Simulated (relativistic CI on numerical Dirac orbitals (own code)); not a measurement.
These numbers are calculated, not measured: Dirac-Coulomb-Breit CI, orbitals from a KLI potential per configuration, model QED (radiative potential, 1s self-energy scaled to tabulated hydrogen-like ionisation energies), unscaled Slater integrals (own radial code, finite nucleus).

The strongest absorption lines from the ground level of an ion, among the configurations computed and to levels below about 2190 eV (vacuum wavelength in Å, gf): 9.0956 (0.0009), 9.2902 (0.0014), 13.047 (0.58).

(1) Which ion is it?
A. Sg86+
B. Nh91+
C. Sg82+
D. Sg84+

Answers

(1) D. Sg84+ has 22 electrons and the ground level 3s²3p⁶3d⁴ ³P0; the strongest line goes to 3s²3p⁵3d⁵ ³D°1. The pattern of lines fixes the number of electrons, and along that sequence the line energies rise steadily with the charge (about as its square where n changes within one kind of shell, about linearly where n is kept but much faster in heavy ions where fine structure, which grows about as Z⁴, sets the gap, and irregularly where shells cross), which fixes Z. Configurations outside the model, such as inner-shell arrays, can give stronger lines. At this charge energies of transitions that change n are usually good to better than 1 %, and those within a shell (Δn = 0) to a few per cent.

LS names give the leading component of a level, which can be under half, so a name can repeat, a term be missing and a line seem to break the LS rules.

The run behind this needed 0.96 s of wall time on one thread (processor not recorded).
